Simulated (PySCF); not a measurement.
Vertical excitations of a molecule C3H4O3 from TDA-PBE/def2-SVPD (PySCF), as energy in eV (oscillator strength): 3.20 (0.000), 4.36 (0.001), 5.20 (0.036), 5.68 (0.010), 6.06 (0.012), 6.08 (0.001), 6.60 (0.060), 6.72 (0.010), 7.26 (0.018), 7.28 (0.000). Lowest triplet (TDA): 2.70 eV. Geometry: r2SCAN-D4/def2-SVP. The values are those of a single conformer.

Problem. Which structure fits?
A) O=CC1OCO1
B) CC1OC(=O)O1
C) O=C1OCCO1

Solution. A, O=CC1OCO1
